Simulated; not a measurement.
All-electron atom: Th in [Rn] 6d2 7s2.

Method: Dirac Kohn-Sham, PBEsol, spin-unpolarised, spherical densities, finite nucleus; open shells are shared between the two j in proportion to 2j + 1; Fermi nuclear charge, rms radius 5.7848 fm; computed with a radial shooting solver on a logarithmic mesh with Libxc functionals.

Energy parts (eV):
| part | energy |
|---|---|
| total | -721523.81 |
| kinetic | 872404.17 |
| electron-nucleus | -1851761.08 |
| Hartree | 270150.13 |
| exchange-correlation | -12317.03 |

Orbitals (lengths in bohr, moments of r in powers of bohr; <r^-3> diverges for s and p1/2):
| orbital | occ. | eigenvalue (eV) | <r^-3> | <r^2> | <1/r> |
|---|---|---|---|---|---|
| 1s1/2 | 2 | -109628.9 | - | 0.0002789 | 117.8 |
| 2s1/2 | 2 | -20309.17 | - | 0.004122 | 29.65 |
| 2p1/2 | 2 | -19589.24 | - | 0.002850 | 29.63 |
| 2p3/2 | 4 | -16158.47 | 32610 | 0.004018 | 22.21 |
| 3s1/2 | 2 | -5088.965 | - | 0.02666 | 10.81 |
| 3p1/2 | 2 | -4757.549 | - | 0.02398 | 10.73 |
| 3p3/2 | 4 | -3971.893 | 8010 | 0.03014 | 8.774 |
| 3d3/2 | 4 | -3435.308 | 1422 | 0.02268 | 8.678 |
| 3d5/2 | 6 | -3273.994 | 1108 | 0.02433 | 8.274 |
| 4s1/2 | 2 | -1278.659 | - | 0.1244 | 4.631 |
| 4p1/2 | 2 | -1129.634 | - | 0.1244 | 4.524 |
| 4p3/2 | 4 | -927.0558 | 2085 | 0.1526 | 3.849 |
| 4d3/2 | 4 | -686.4256 | 345.2 | 0.1531 | 3.667 |
| 4d5/2 | 6 | -648.9411 | 261.9 | 0.1622 | 3.525 |
| 4f5/2 | 6 | -333.2202 | 63.48 | 0.1589 | 3.248 |
| 4f7/2 | 8 | -323.6634 | 59.58 | 0.1635 | 3.195 |
| 5s1/2 | 2 | -281.5076 | - | 0.5452 | 2.036 |
| 5p1/2 | 2 | -224.6050 | - | 0.5963 | 1.925 |
| 5p3/2 | 4 | -178.0870 | 476.9 | 0.7325 | 1.678 |
| 5d3/2 | 4 | -94.4809 | 64.13 | 0.9484 | 1.453 |
| 5d5/2 | 6 | -87.6356 | 48.05 | 1.008 | 1.401 |
| 6s1/2 | 2 | -45.6262 | - | 2.639 | 0.8643 |
| 6p1/2 | 2 | -29.1968 | - | 3.319 | 0.7655 |
| 6p3/2 | 4 | -21.3330 | 78.00 | 4.262 | 0.6639 |
| 7s1/2 | 2 | -4.4455 | - | 18.51 | 0.3105 |
| 6d3/2 | 0.8 | -3.4241 | 5.070 | 10.97 | 0.4240 |
| 6d5/2 | 1.2 | -2.9025 | 3.572 | 12.29 | 0.4009 |
| 7p1/2 | 0 | -1.7104 | - | 31.74 | 0.2376 |
| 7p3/2 | 0 | -1.0925 | 5.933 | 43.50 | 0.2029 |

The highest occupied level is 6d5/2 at -2.902 eV. The electron density at the nucleus is 5.209e+06 e/bohr^3. Summed over all electrons, <r^2> = 110.0 bohr^2, which gives a Langevin (diamagnetic) susceptibility term of -87.1 x 10^-6 cm^3/mol. For comparison, the ionisation energy in NIST's Atomic Spectra Database is 6.307 eV (measured). In exact Kohn-Sham theory the highest level is minus the ionisation energy, but local and semilocal functionals leave it too shallow, through self-interaction and a potential that decays too fast; potentials with the right tail come closer.

Beside tabulated values, note that spin-unpolarised runs miss the spin-polarisation part of the exchange energy of open shells.

The run behind this took 0.27 s of wall time on one thread (processor not recorded).
